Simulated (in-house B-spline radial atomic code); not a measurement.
Whole-atom quantities along the 92-electron series, configuration 1s2 2s2 2p6 3s2 3p6 3d10 4s2 4p6 4d10 4f14 5s2 5p6 5d10 5f5/2(6) 6s2 6p6. Breit and QED terms are first order and not part of the total energy; the density at the nucleus is averaged over the nuclear charge. Computed with a radial B-spline atomic code at the basis-set limit: Dirac-Hartree-Fock, jj configuration that fills j = l - 1/2 first, finite nuclei.

For ions that NIST doesn't list, the configuration is carried over from the isoelectronic series.

| ion | Z | E/Z² (Eh) | Σ<r²> (bohr²) | n(0)/Z³ (bohr⁻³) | Lamb diamagnetic shielding (ppm) | repulsion over attraction | Breit energy (eV) | vacuum polarisation (eV) |
| --- | --- | --- | --- | --- | --- | --- | --- | --- |
| Sg14+ | 106 | -3.6189 | 24.672 | 14.542 | 18206.9 | 0.12131 | 1691.32 | -531.43 |
| Bh15+ | 107 | -3.6419 | 23.515 | 15.412 | 18560 | 0.1199 | 1754.13 | -567.39 |
| Hs16+ | 108 | -3.6653 | 22.445 | 16.376 | 18922.6 | 0.11847 | 1819.09 | -606.15 |
| Mt17+ | 109 | -3.6888 | 21.454 | 17.266 | 19292.5 | 0.11704 | 1886.08 | -646.95 |
| Ds18+ | 110 | -3.7126 | 20.533 | 18.266 | 19673.1 | 0.1156 | 1955.42 | -691.01 |
| Rg19+ | 111 | -3.7368 | 19.674 | 19.43 | 20065.8 | 0.11413 | 2027.25 | -738.88 |
| Cn20+ | 112 | -3.7613 | 18.871 | 20.622 | 20468.9 | 0.11267 | 2101.52 | -790.02 |
| Fl22+ | 114 | -3.8113 | 17.413 | 23.299 | 21312.3 | 0.10969 | 2258.07 | -904.39 |
| Mc23+ | 115 | -3.837 | 16.749 | 24.855 | 21755.2 | 0.10819 | 2340.68 | -968.72 |
| Lv24+ | 116 | -3.863 | 16.124 | 26.451 | 22211.3 | 0.10668 | 2426.22 | -1037.52 |
| Ts25+ | 117 | -3.8895 | 15.533 | 28.229 | 22683.9 | 0.10515 | 2515.02 | -1112.19 |
| Og26+ | 118 | -3.9165 | 14.976 | 30.15 | 23173.3 | 0.10361 | 2607.19 | -1192.85 |

Problem. With what power of Z does the column «Breit energy (eV)» change over this range?

Solution. A fit of the logarithm of its size against log Z from Z = 106 to 118 has slope 4.03.

Timing: 12 timed runs behind this took 0.88 to 1.6 s of wall time each (median 1.4 s), on one thread (processor not recorded).
